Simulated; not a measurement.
All-electron atom: Pd2+ in [Ar] 3d10 4p6 4d8 5d2 (not the ground configuration).

Method: scalar-relativistic Kohn-Sham, revPBE, spin-unpolarised, spherical densities, finite nucleus; Fermi nuclear charge, rms radius 4.5318 fm; computed with a radial shooting solver on a logarithmic mesh with Libxc functionals.

Energy parts (hartree):
total: -5036.71931
kinetic: 5224.03216
electron-nucleus: -12097.00812
Hartree: 1978.35993
exchange-correlation: -142.10329

Orbitals (lengths in bohr, moments of r in powers of bohr; <r^-3> diverges for s and p1/2; r(max) is where P^2 peaks; r(90%) holds 90 % of the orbital's charge):
\begin{tabular}{lrrrrrr}
orbital & occ. & eigenvalue (hartree) & r(90%) & <r> & r(max) & <r^-3> \\ \hline
1s & 2 & -890.0698 & 0.0571 & 0.03185 & 0.02065 & - \\
2s & 2 & -131.5645 & 0.214 & 0.1383 & 0.1168 & - \\
2p & 6 & -118.1461 & 0.196 & 0.1206 & 0.09339 & 3505 \\
3s & 2 & -25.25904 & 0.558 & 0.3790 & 0.3417 & - \\
3p & 6 & -20.84638 & 0.569 & 0.3783 & 0.3349 & 619.0 \\
3d & 10 & -13.84084 & 0.566 & 0.3571 & 0.2823 & 84.29 \\
4p & 6 & -3.53671 & 1.47 & 1.003 & 0.8969 & 107.0 \\
4d & 8 & -1.63898 & 1.88 & 1.228 & 1.026 & 10.13 \\
5d & 2 & -0.41322 & 5.63 & 3.903 & 3.536 & 0.9388 \\
\end{tabular}

The highest occupied level is 5d at -11.244 eV. The density falls to 0.001 e/bohr^3 at r = 5.10 bohr. The electron density at the nucleus is 1.356e+05 e/bohr^3 (large components only). Summed over all electrons, <r^2> = 58.16 bohr^2, which gives a Langevin (diamagnetic) susceptibility term of -46.1 x 10^-6 cm^3/mol.

Time and hardware: the run behind this needed 0.11 s on one thread (processor not recorded).
